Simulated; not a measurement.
Valence configurations of Th (all share [Rn]). Method: Dirac Kohn-Sham, BLYP, spin-unpolarised, spherical densities, finite nucleus; open shells are shared between the two j in proportion to 2j + 1; Fermi nuclear charge, rms radius 5.7848 fm; computed with a radial shooting solver on a logarithmic mesh with Libxc functionals. Energies are relative to 6d2 7s2; eigenvalues in eV.

valence          E (eV)  e(5f5/2)  e(5f7/2)  e(6d3/2)  e(6d5/2)  e(7p1/2)
6d2 7s2           0.000         -         -    -3.208    -2.690         -
5f1 6d1 7s2       0.382    -1.280    -0.721    -2.461    -2.038         -
5f0.5 6d2 7s1.5   0.760    -2.055    -1.455    -2.564    -2.115         -
6d1.5 7s2 7p0.5   0.957         -         -    -4.058    -3.502    -2.011
6d3 7s1           1.449         -         -    -2.659    -2.183         -
6d2 7s1.5 7p0.5   1.550         -         -    -3.740    -3.205    -1.906
5f1 6d2 7s1       2.171    -0.622    -0.080    -2.063    -1.674         -
6d4               3.072         -         -    -2.226    -1.786         -
6d2 7s1 7p1       3.161         -         -    -4.235    -3.684    -2.198

NIST lists [Rn] 6d2 7s2 as the ground configuration; this level of theory agrees among the configurations tried. The energies are those of spherical spin-averaged densities, not of single terms. No valid solution was reached for [Rn] 5f2 7s2.

Run times: 10 timed runs behind this (1 unconverged or failed) lasted 0.24 to 1.4 s of wall time each (median 0.27 s), on one thread (processor not recorded).
